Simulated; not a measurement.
At III, configuration [Hg] 6p3. All-electron calculation, non-relativistic Kohn-Sham, exchange-only B88, spin-polarised, spherical densities, point nucleus; open shells are filled with parallel spins first (spin-orbit coupling, left out, can overturn this in heavy ions); relativity is left out, which matters for an element this heavy. Program: a radial shooting solver on a logarithmic mesh with Libxc functionals.

Normalised radial functions P(r) = r R(r), r in bohr:

```
   r/bohr * 6s up, o 6p down (the largest magnitude, 0.801, reaches the edge; | marks zero, & curves that meet)
 0.001698                             o*
 0.002302                             o*
 0.003095                             o *
 0.004194                             o *
 0.005684                             o  *
 0.007642                             |o *
  0.01036                             |o *
  0.01404                             | &
  0.01887                             |* o
  0.02558                            *|   o
  0.03466                          *  |   o
   0.0466                        *    |   o
  0.06316                         *   |o
   0.0856                           o *
   0.1151                        o    |    *
    0.156                        o    |     *
   0.2114                             *o
   0.2842                    *        |       o
   0.3852                      *      |     o
    0.522                         o   |     *
   0.7075                o            |             *
   0.9512                     o       |    *
    1.289               *             |        o
    1.747  *                          |                     o
    2.349     *                       |                        o
    3.183                *            |                o
    4.314                         *   |       o
      5.8                            *| o
    7.861                             &
```

6s up: eigenvalue -32.024 eV, 5 radial nodes at r = 0.0226, 0.0840, 0.208, 0.460, 1.04 bohr, <r> = 2.12 bohr, 90 % of the charge inside 3.02 bohr. 6p down (empty): eigenvalue -20.104 eV, 4 radial nodes at r = 0.0718, 0.200, 0.466, 1.11 bohr, <r> = 2.45 bohr, 90 % of the charge inside 3.56 bohr.

The run behind this took 0.33 s on one thread (processor not recorded).
